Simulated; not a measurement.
Correlation energies from several functionals, in hartree. Species: Lr16+ [Hg] 5f7; Ir4+ [Xe] 4f14 5d5; Ta5+ [Xe] 4f14. Calculated with a radial shooting solver on a logarithmic mesh with Libxc functionals: non-relativistic Kohn-Sham, exchange-only PBE, spin-polarised, spherical densities, point nucleus. Every spin shell is full or empty, so the densities are truly spherical. Functionals are evaluated on that one density, not self-consistently.

| functional | Lr16+ | Ir4+ | Ta5+ |
|---|---|---|---|
| PW92 | -9.9919 | -7.7140 | -7.2283 |
| VWN5 | -10.030 | -7.7466 | -7.2585 |
| PZ | -9.9997 | -7.7136 | -7.2332 |
| Wigner | -4.7021 | -3.8758 | -3.7109 |
| PBE | -5.8495 | -4.5018 | -4.1844 |
| PBEsol | -6.5218 | -5.0422 | -4.6938 |
| LYP | -4.9810 | -3.9832 | -3.7489 |
| P86 | -6.5838 | -5.0545 | -4.7109 |
| PW91 | -6.2986 | -4.8390 | -4.5034 |
| AM05 | -9.4711 | -7.2703 | -6.7998 |
| TPSS | -5.8489 | -4.4981 | -4.1844 |
| revTPSS | -5.8816 | -4.5330 | -4.2178 |
| r2SCAN | -5.8698 | -4.5439 | -4.2433 |
| B95 | -7.4961 | -5.6021 | -5.2328 |
| Tao-Mo | -5.7469 | -4.3990 | -4.0886 |

Run times: 3 timed runs behind this needed 0.24 to 0.27 s of wall time each, on one thread (processor not recorded).
